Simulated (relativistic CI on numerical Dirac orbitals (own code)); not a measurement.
# Energy levels of Ac XXXVII

These numbers are calculated, not measured: Dirac-Coulomb-Breit CI, orbitals from a KLI potential per configuration, model QED, unscaled Slater integrals (own radial code, finite nucleus).

Configuration list (outside the closed core [Ar] 3d10): 4s²4p⁶4d¹⁰4f⁷, 4s²4p⁶4d⁹4f⁸, 4s²4p⁶4d¹⁰4f⁶5s, 4s²4p⁶4d¹⁰4f⁶5p, 4s²4p⁶4d¹⁰4f⁵5s², 4s²4p⁵4d¹⁰4f⁸, 4s4p⁶4d¹⁰4f⁸, 4s²4p⁶4d¹⁰4f⁶6s, 4p⁶4d¹⁰4f⁹. Levels of other configurations are missing.

```csv
No.,Configuration,Term,J,E (cm⁻¹),%,Landé g,Lifetime (s),jj configuration (%)
41,4s²4p⁶4d¹⁰4f⁷,⁶G°,9/2,227037,22,1.058,7.90e-05,4f5/2^4 4f7/2^3 (79)
42,4s²4p⁶4d¹⁰4f⁷,²G°,7/2,227350,18,1.187,2.83e-05,4f5/2^4 4f7/2^3 (43)
43,4s²4p⁶4d¹⁰4f⁷,⁶F°,5/2,231484,25,1.051,9.88e-05,4f5/2^4 4f7/2^3 (62)
44,4s²4p⁶4d¹⁰4f⁷,²I°,11/2,234828,23,1.052,1.12e-04,4f5/2^4 4f7/2^3 (76)
45,4s²4p⁶4d¹⁰4f⁷,⁴G°,7/2,235167,28,0.993,9.45e-05,4f5/2^4 4f7/2^3 (74)
46,4s²4p⁶4d¹⁰4f⁷,⁶F°,3/2,235439,39,0.767,9.97e-05,4f5/2^4 4f7/2^3 (67)
47,4s²4p⁶4d¹⁰4f⁷,²K°,15/2,236481,22,1.088,1.07e-04,4f5/2^4 4f7/2^3 (92)
48,4s²4p⁶4d¹⁰4f⁷,⁴L°,17/2,237203,33,1.037,2.07e-04,4f5/2^4 4f7/2^3 (62)
49,4s²4p⁶4d¹⁰4f⁷,⁴I°,15/2,238501,32,1.112,2.01e-04,4f5/2^4 4f7/2^3 (90)
50,4s²4p⁶4d¹⁰4f⁷,⁴I°,13/2,239430,24,1.081,2.22e-04,4f5/2^4 4f7/2^3 (79)
51,4s²4p⁶4d¹⁰4f⁷,²H°,9/2,242197,26,1.042,1.25e-04,4f5/2^4 4f7/2^3 (79)
52,4s²4p⁶4d¹⁰4f⁷,⁴L°,19/2,244390,30,1.059,1.16e-03,4f5/2^4 4f7/2^3 (84)
53,4s²4p⁶4d¹⁰4f⁷,⁴H°,11/2,246071,26,1.089,1.09e-04,4f5/2^4 4f7/2^3 (74)
54,4s²4p⁶4d¹⁰4f⁷,⁴G°,9/2,246079,18,1.085,7.01e-05,4f5/2^4 4f7/2^3 (55)
55,4s²4p⁶4d¹⁰4f⁷,⁴G°,7/2,246303,21,1.030,1.13e-04,4f5/2^4 4f7/2^3 (70)
56,4s²4p⁶4d¹⁰4f⁷,⁴I°,13/2,246862,40,1.068,4.44e-04,4f5/2^4 4f7/2^3 (88)
57,4s²4p⁶4d¹⁰4f⁷,⁴L°,17/2,248695,26,1.056,1.44e-04,4f5/2^4 4f7/2^3 (84)
58,4s²4p⁶4d¹⁰4f⁷,⁴G°,9/2,249521,32,1.116,6.47e-05,4f5/2^4 4f7/2^3 (57)
59,4s²4p⁶4d¹⁰4f⁷,⁴D°,1/2,249729,79,0.183,3.68e-04,4f5/2^4 4f7/2^3 (62)
60,4s²4p⁶4d¹⁰4f⁷,⁴D°,3/2,250070,51,1.068,7.40e-05,4f5/2^4 4f7/2^3 (47)
61,4s²4p⁶4d¹⁰4f⁷,⁴L°,13/2,250071,21,1.034,1.28e-04,4f5/2^4 4f7/2^3 (72)
62,4s²4p⁶4d¹⁰4f⁷,⁴H°,7/2,254570,22,1.069,6.32e-05,4f5/2^4 4f7/2^3 (59)
63,4s²4p⁶4d¹⁰4f⁷,⁴G°,5/2,257468,32,0.802,1.08e-04,4f5/2^4 4f7/2^3 (58)
64,4s²4p⁶4d¹⁰4f⁷,⁴G°,11/2,258986,29,1.111,7.61e-05,4f5/2^3 4f7/2^4 (53)
65,4s²4p⁶4d¹⁰4f⁷,²L°,17/2,263930,26,1.052,6.98e-05,4f5/2^4 4f7/2^3 (52)
66,4s²4p⁶4d¹⁰4f⁷,⁴G°,5/2,264291,27,1.120,2.74e-05,4f5/2^3 4f7/2^4 (56)
67,4s²4p⁶4d¹⁰4f⁷,⁴K°,11/2,264811,18,1.101,7.15e-05,4f5/2^3 4f7/2^4 (49)
68,4s²4p⁶4d¹⁰4f⁷,⁴L°,19/2,265161,45,1.063,2.00e-04,4f5/2^3 4f7/2^4 (65)
69,4s²4p⁶4d¹⁰4f⁷,⁴G°,7/2,265672,30,0.978,7.97e-05,4f5/2^4 4f7/2^3 (62)
70,4s²4p⁶4d¹⁰4f⁷,⁴D°,5/2,268225,42,1.284,1.22e-04,4f5/2^4 4f7/2^3 (86)
71,4s²4p⁶4d¹⁰4f⁷,²I°,13/2,269186,21,1.061,6.70e-05,4f5/2^4 4f7/2^3 (61)
72,4s²4p⁶4d¹⁰4f⁷,²I°,13/2,271707,32,1.097,6.34e-05,4f5/2^3 4f7/2^4 (61)
73,4s²4p⁶4d¹⁰4f⁷,⁴L°,15/2,271911,28,1.073,1.51e-04,4f5/2^4 4f7/2^3 (69)
74,4s²4p⁶4d¹⁰4f⁷,²Q°,23/2,275336,56,1.028,1.43e-04,4f5/2^3 4f7/2^4 (96)
75,4s²4p⁶4d¹⁰4f⁷,⁶D°,3/2,277268,23,1.059,2.96e-05,4f5/2^3 4f7/2^4 (66)
76,4s²4p⁶4d¹⁰4f⁷,⁴F°,9/2,279363,26,1.145,8.02e-05,4f5/2^4 4f7/2^3 (66)
77,4s²4p⁶4d¹⁰4f⁷,²G°,7/2,279681,18,1.095,4.46e-05,4f5/2^3 4f7/2^4 (45)
78,4s²4p⁶4d¹⁰4f⁷,²L°,15/2,279839,26,1.046,7.74e-05,4f5/2^4 4f7/2^3 (49)
79,4s²4p⁶4d¹⁰4f⁷,⁴K°,17/2,283748,36,1.082,2.73e-04,4f5/2^4 4f7/2^3 (62)
80,4s²4p⁶4d¹⁰4f⁷,⁴N°,21/2,285480,46,1.049,1.43e-04,4f5/2^3 4f7/2^4 (86)
81,4s²4p⁶4d¹⁰4f⁷,²Q°,25/2,287549,100,1.035,7.00e-04,4f5/2^3 4f7/2^4 (100)
82,4s²4p⁶4d¹⁰4f⁷,⁴I°,9/2,288018,31,0.975,6.70e-05,4f5/2^3 4f7/2^4 (60)
83,4s²4p⁶4d¹⁰4f⁷,⁶F°,1/2,288128,48,0.172,2.85e-05,4f5/2^3 4f7/2^4 (75)
84,4s²4p⁶4d¹⁰4f⁷,⁴I°,11/2,291355,26,1.013,8.78e-05,4f5/2^3 4f7/2^4 (56)
85,4s²4p⁶4d¹⁰4f⁷,⁴G°,9/2,292705,21,1.048,5.25e-05,4f5/2^3 4f7/2^4 (67)
86,4s²4p⁶4d¹⁰4f⁷,⁴L°,13/2,293572,32,1.014,5.08e-05,4f5/2^3 4f7/2^4 (91)
87,4s²4p⁶4d¹⁰4f⁷,⁴F°,3/2,294428,28,0.944,7.29e-05,4f5/2^4 4f7/2^3 (54)
88,4s²4p⁶4d¹⁰4f⁷,⁴L°,17/2,295227,44,1.029,9.81e-05,4f5/2^3 4f7/2^4 (74)
89,4s²4p⁶4d¹⁰4f⁷,²L°,15/2,297421,32,1.038,1.48e-04,4f5/2^3 4f7/2^4 (67)
90,4s²4p⁶4d¹⁰4f⁷,⁴G°,5/2,298514,36,0.947,5.03e-05,4f5/2^3 4f7/2^4 (62)
91,4s²4p⁶4d¹⁰4f⁷,⁴D°,7/2,298543,25,1.162,4.48e-05,4f5/2^3 4f7/2^4 (67)
92,4s²4p⁶4d¹⁰4f⁷,⁴D°,1/2,300662,60,0.443,7.46e-05,4f5/2^3 4f7/2^4 (45)
93,4s²4p⁶4d¹⁰4f⁷,⁴G°,11/2,300775,29,1.159,6.26e-05,4f5/2^4 4f7/2^3 (52)
94,4s²4p⁶4d¹⁰4f⁷,⁶H°,13/2,301402,21,1.143,4.55e-05,4f5/2^3 4f7/2^4 (69)
95,4s²4p⁶4d¹⁰4f⁷,⁴L°,19/2,302646,47,1.080,1.51e-04,4f5/2^4 4f7/2^3 (54)
96,4s²4p⁶4d¹⁰4f⁷,⁴H°,7/2,303716,35,0.897,5.65e-05,4f5/2^4 4f7/2^3 (51)
97,4s²4p⁶4d¹⁰4f⁷,²F°,5/2,303751,31,0.801,7.61e-05,4f5/2^3 4f7/2^4 (66)
98,4s²4p⁶4d¹⁰4f⁷,²I°,11/2,306951,21,1.048,7.42e-05,4f5/2^3 4f7/2^4 (49)
99,4s²4p⁶4d¹⁰4f⁷,⁴I°,9/2,307151,30,1.024,7.41e-05,4f5/2^3 4f7/2^4 (59)
100,4s²4p⁶4d¹⁰4f⁷,⁴H°,13/2,308355,29,1.033,6.71e-05,4f5/2^3 4f7/2^4 (79)
101,4s²4p⁶4d¹⁰4f⁷,²I°,11/2,309504,25,1.015,6.59e-05,4f5/2^3 4f7/2^4 (65)
102,4s²4p⁶4d¹⁰4f⁷,⁴D°,7/2,311738,39,1.246,4.73e-05,4f5/2^4 4f7/2^3 (47)
103,4s²4p⁶4d¹⁰4f⁷,⁴G°,5/2,312460,41,0.850,5.46e-05,4f5/2^3 4f7/2^4 (54)
104,4s²4p⁶4d¹⁰4f⁷,⁴M°,15/2,315826,29,1.038,3.71e-05,4f5/2^3 4f7/2^4 (85)
105,4s²4p⁶4d¹⁰4f⁷,⁴I°,9/2,317680,29,0.964,4.44e-05,4f5/2^3 4f7/2^4 (73)
106,4s²4p⁶4d¹⁰4f⁷,²O°,21/2,317741,51,1.042,5.43e-05,4f5/2^3 4f7/2^4 (100)
107,4s²4p⁶4d¹⁰4f⁷,⁴F°,9/2,319529,27,1.088,3.71e-05,4f5/2^3 4f7/2^4 (72)
108,4s²4p⁶4d¹⁰4f⁷,²K°,13/2,319708,38,1.054,8.24e-05,4f5/2^3 4f7/2^4 (72)
109,4s²4p⁶4d¹⁰4f⁷,⁴I°,11/2,320222,24,1.017,5.90e-05,4f5/2^3 4f7/2^4 (77)
110,4s²4p⁶4d¹⁰4f⁷,⁴D°,3/2,320987,27,1.190,4.93e-05,4f5/2^3 4f7/2^4 (56)
```

Energies count from the lowest computed level; ° marks odd parity; lifetimes are radiative, by E1, M1, E2, M2 decay to levels of this space only. Filled j subshells are mostly left out of the jj labels.

The mean weight of the leading LS term, summed over parents, in these 70 levels is 32 %, and that of the leading jj configuration (from the same eigenvectors) 67 %, so jj coupling describes them better and the LS labels are nominal.

At this charge energies of transitions that change n are usually good to better than 1 %, and those within a shell (Δn = 0) to a few per cent. Terms inside the open d or f shell come out 10 to 20 % too wide with unscaled integrals.

LS names give the leading component of a level, which can be under half, so a name can repeat, a term be missing and a line seem to break the LS rules.

Timing: the run behind this took 8.3 s on one thread (processor not recorded).
